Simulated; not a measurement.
Results of a calculation; reference values are marked as such.
Effect of the nuclear size on the curium ion Cm67+, [Ar] 3d10 4s1. Level of theory: Dirac Kohn-Sham, relativistic LDA (MacDonald-Vosko exchange, VWN5 correlation), spin-unpolarised, spherical densities, finite nucleus; Fermi nuclear charge, rms radius 5.8153 fm (a radial shooting solver on a logarithmic mesh with Libxc functionals). The rms radius is varied about that value; shifts are against it.

| rms radius (fm) | total energy shift (eV) | density at nucleus (e/bohr^3) | 1s1/2 shift (meV) | 2s1/2 shift (meV) | 3s1/2 shift (meV) | 3p1/2 shift (meV) | 4s1/2 shift (meV) | 4p1/2 (empty) shift (meV) | 5s1/2 (empty) shift (meV) |
|---|---|---|---|---|---|---|---|---|---|
| 5.0826 | -124 | 9.21e+06 | -47400 | -8380 | -2090 | -197 | -743 | -73.9 | -346 |
| 5.2861 | -90.2 | 8.987e+06 | -34500 | -6100 | -1520 | -144 | -541 | -53.8 | -251 |
| 5.8153 | 0 | 8.466e+06 | 0.000 | 0.000 | 0.000 | 0.000 | 0.000 | 0.000 | 0.000 |
| 6.298 | 85.1 | 8.054e+06 | 32500 | 5750 | 1430 | 136 | 510 | 51.0 | 237 |
| 6.8097 | 178 | 7.668e+06 | 68000 | 12000 | 2990 | 285 | 1070 | 107 | 495 |

Slopes of the eigenvalues against <r^2> in GHz/fm^2, as finite differences over the two radii next to the reference (eigenvalue slopes, not the field-shift constants of lines): 1s1/2 1380000, 2s1/2 244000, 3s1/2 60800, 3p1/2 5770, 4s1/2 21700, 4p1/2 (empty) 2160, 5s1/2 (empty) 10100.

Run times: 5 timed runs behind this needed 0.08 to 0.09 s of wall time each (median 0.09 s), on one thread (processor not recorded).
